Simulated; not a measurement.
Results of a calculation; reference values are marked as such.
How relativity changes the ionisation of neutral francium ([Rn] 7s1) to Fr+ ([Rn]). Spin-unpolarised spherical Kohn-Sham, PBEsol, point nucleus unless stated (finite: rms radius 5.6951 fm), a radial shooting solver on a logarithmic mesh with Libxc functionals. A level marked "c x" has the speed of light scaled by that factor.

\begin{tabular}{lrrrrr}
level & E(Fr) (hartree) & E(Fr+) (hartree) & IE (eV) & HOMO & <r> HOMO (bohr) \\ \hline
non-rel. & -22474.7926 & -22474.6636 & 3.509 & 7s & 6.154 \\
scalar-rel. & -24252.4207 & -24252.2747 & 3.971 & 7s & 5.486 \\
scalar-rel., finite nucleus & -24242.2336 & -24242.0878 & 3.968 & 7s & 5.490 \\
Dirac & -24322.5254 & -24322.3794 & 3.971 & 7s1/2 & 5.489 \\
Dirac, finite nucleus & -24312.1751 & -24312.0293 & 3.968 & 7s1/2 & 5.493 \\
Dirac, c x 0.75 & -26784.0883 & -26783.9099 & 4.856 & 7s1/2 & 4.676 \\
Dirac, c x 1.5 & -23193.0210 & -23192.8861 & 3.670 & 7s1/2 & 5.896 \\
Dirac, c x 2 & -22862.8231 & -22862.6910 & 3.594 & 7s1/2 & 6.015 \\
\end{tabular}

NIST Atomic Spectra Database: 4.073 eV (measured). The relativistic part of the total energy of Fr is -1837 hartree (Dirac, finite nucleus), 8.2 % of the non-relativistic value. Spin polarisation and multiplet splitting of open shells are left out at every level.

Beside tabulated values, note that relativity, absent from the non-relativistic runs, is large for the heavy elements, and spin-unpolarised runs miss the spin-polarisation part of the exchange energy of open shells, and scalar-relativistic runs lack spin-orbit coupling.

Timing: 16 timed runs behind this took 0.11 to 0.21 s of wall time each (median 0.17 s), on one thread (processor not recorded).
